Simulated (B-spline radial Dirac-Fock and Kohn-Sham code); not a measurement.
# Run log: Lr

ΔSCF core binding energies without Breit or QED terms, calculated with a radial B-spline solver. Keys: rel is the Hamiltonian (dirac, or spin-free x2c and nr, where L3 and M5 stand for the whole 2p and 3d shells), method is hf or an exchange,correlation pair (spin-unpolarised, also for the hole states), nuc the nuclear model, radius_factor scales its radius, rmax is the box in bohr, h the logarithmic mesh step, order the B-spline order, points the quadrature points per cell, c_factor scales the speed of light, and damp, ndamp, maxit and tol steer the iteration. The run stops when the commutator error falls below 10·tol·max(1, Z/10), or the numerical noise floor, and the energy has settled to about 1e-8 Ha; the virial ratio is −V/T.

Input (task.json):

```json
{"items": [{"Z": 103, "q": 0, "cfg": [[1, 0, 2], [2, 0, 2], [2, 1, 6], [3, 0, 2], [3, 1, 6], [3, 2, 10], [4, 0, 2], [4, 1, 6], [4, 2, 10], [4, 3, 14], [5, 0, 2], [5, 1, 6], [5, 2, 10], [5, 3, 14], [6, 0, 2], [6, 1, 6], [7, 0, 2], [7, 1, 1]], "A": 266, "rrms": 5.9465, "do": "settings", "holes": ["K", "L3", "M5"],
  "settings": [{"rel": "dirac", "method": "hf", "nuc": "fermi", "radius_factor": 1.0, "rmax": 45.0, "h": 0.3, "order": 8, "points": 10, "c_factor": 1.0, "maxit": 97, "damp": 0.97, "ndamp": 100, "tol": 1e-08}]}]}
```

Command: `python xray2_run.py task.json out`

Ground-state iterations:

```
iter   energy (Ha)        error
   1   -37702.33175647  5.89e+00
   2   -37704.97801119  3.96e-01
   3   -37705.25084249  3.76e-01
   4   -37705.48077502  3.57e-01
   5   -37705.67562543  3.39e-01
   6   -37705.84149616  3.22e-01
   7   -37705.98323405  3.06e-01
   8   -37706.10474192  2.91e-01
   9   -37706.20919775  2.77e-01
  10   -37706.29921323  2.64e-01
  11   -37706.37695134  2.51e-01
  12   -37706.44421514  2.39e-01
  13   -37706.50251609  2.29e-01
  14   -37706.55312734  2.20e-01
  15   -37706.59712576  2.11e-01
  23   -37706.79708131  1.54e-01
  31   -37706.86697358  1.13e-01
  39   -37706.89270669  8.39e-02
  47   -37706.90266571  6.24e-02
  55   -37706.90672898  4.66e-02
  63   -37706.90848141  3.49e-02
  71   -37706.90928012  2.63e-02
  79   -37706.90966333  1.98e-02
  87   -37706.90985568  1.49e-02
  95   -37706.90995600  1.13e-02
  97   -37706.90997272  1.05e-02
```

The ground state had not converged after 97 iterations, with total energy -37706.90997 Ha, virial ratio 1.76053 and highest orbital energy -3.53 eV. ΔSCF binding energies: K (1s) 154068.9 eV, L3 (2p3/2) 22450.8 eV, M5 (3d5/2) 4895.9 eV (not all states converged, so these are not final).

Question: One setting is unsound. Which, and why?

Answer: damp is so close to 1 that the orbitals hardly move in each step. With the default settings (Dirac Hartree-Fock): The ground state converged in 11 iterations, with total energy -37706.91008 Ha, virial ratio 1.76048 and highest orbital energy -3.52 eV. ΔSCF binding energies: K (1s) 154068.9 eV, L3 (2p3/2) 22450.8 eV, M5 (3d5/2) 4895.9 eV.
